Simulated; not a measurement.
Cost and result for the atomization energy of C$_{2}$H$_{10}$GeOSi (`C[SiH2][O][GeH2][CH3]`) (15 atoms, 14 bonds).

Z-matrix (Å, degrees):
```
C
Si 1 1.863
H 1 1.094 2 110.5
H 1 1.093 2 111.1 3 119.8
H 1 1.093 2 110.8 3 -119.8
O 2 1.635 1 111.7 3 178.6
H 2 1.488 1 110.0 3 58.9
H 2 1.496 1 109.0 3 -59.7
Ge 6 1.781 2 132.8 1 89.4
C 9 1.941 6 107.9 2 88.4
H 9 1.544 6 108.0 2 -32.7
H 9 1.537 6 105.3 2 -151.0
H 10 1.092 9 110.5 6 177.9
H 10 1.091 9 109.9 6 -62.0
H 10 1.091 9 109.8 6 57.8
```

The species carries charge 0 and has multiplicity 1. Correlated methods include outer-core shells of Ge, which these sets cover unevenly. Scalar relativity is left out up to krypton. The structure was optimised at the PBE0-D4/def2-TZVP level. It is one conformer, not always the lowest. Program: an electronic-structure code. All runs use 2 threads of an AMD EPYC 7R13 on a shared host and a share of an NVIDIA H100 80 GB. Times are those of one run each, without the atoms' runs, and a repeat can differ threefold. Electronic energies, without spin–orbit coupling; frozen cores. CCSD(T)/CBS adds CCSD(T) − MP2 in def2-TZVPP to the MP2 limit, and its time is that of the two runs behind it. T1 = 0.011. With those shells the extrapolation isn't a true limit. B3LYP takes the VWN-RPA correlation (the form of Gaussian; ORCA's B3LYP/G).

CCSD(T)/CBS is a level of theory with its own doubt, some kJ/mol a heavy atom from the limit and from the frozen cores, so smaller differences don't rank the functionals.

```
                             level  functions  wall time  atomization (kcal/mol)  difference from CCSD(T)/CBS  per bond
   PBE-D4/def2-TZVPP (with forces)        323      2.8 s                  1263.8                         -3.3      -0.2
r2SCAN-D4/def2-TZVPP (with forces)        323      4.8 s                  1264.0                         -3.1      -0.2
                PBE0-D4/def2-TZVPP        323      5.5 s                  1253.8                        -13.3      -1.0
 B3LYP-D4/def2-TZVPP (with forces)        323      6.5 s                  1259.7                         -7.4      -0.5
                ωB97X-V/def2-TZVPP        323      8.5 s                  1268.1                          1.0       0.1
                 B2PLYP/def2-TZVPP        323       10 s                  1248.8                        -18.3      -1.3
                    MP2/def2-QZVPP        630       14 s                  1261.9                         -5.2      -0.4
  ωB97M-V/def2-TZVPP (with forces)        323       14 s                  1262.7                         -4.4      -0.3
                CCSD(T)/def2-TZVPP        323       16 s                  1240.2                        -26.9      -1.9
                 CCSD(T)/CBS(def2)          –       29 s                  1267.1                          0.0       0.0
```

In def2-TZVPP, CCSD(T) changes the Hartree–Fock value by +288.2 kcal/mol (the triples alone add +13.4 kcal/mol) and MP2 changes it by +293.9 kcal/mol; breaking electron pairs costs correlation energy, which Hartree–Fock lacks. The D4 term adds +11.8 kcal/mol with B3LYP and +6.3 kcal/mol with PBE0; it sums over pairs of atoms, weighted by their polarisabilities, and B3LYP, whose exchange is more repulsive, gets the larger term. From PBE to PBE0 (25 % exact exchange), in def2-TZVPP and without D4, the atomization energy moves by −8.9 kcal/mol: exact exchange takes away binding that semilocal exchange gives to molecules.

For some Ge, Se and Sn compounds the MP2-based and the directly extrapolated limit differ by 10 to 25 kJ/mol.
